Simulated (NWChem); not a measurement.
|  | SMILES | formula | geometry optimised at |
|---|---|---|---|
| A | C1O[Si@](F)(O)C=1 | C2H3FO2Si | PBE0/def2-SVP |
| B | Br[Si](Br)(Br)Br | SiBr4 | B3LYP/6-31G* (spherical d) |
| C | N[Si@@H](O)CF | CH6FNOSi | PBE0/def2-SVP |
| D | C=C=C[C@H](F)Cl | C4H4ClF | B3LYP/6-31G* (spherical d) |

**Question.** Rank by dipole moment, lowest first, as NWChem gives it at r2SCAN/6-31G*. Flexible species stand in one conformer each, which need not be the lowest.

**Answer.** B (0.00 D), C (1.30 D), D (2.86 D), A (3.12 D)
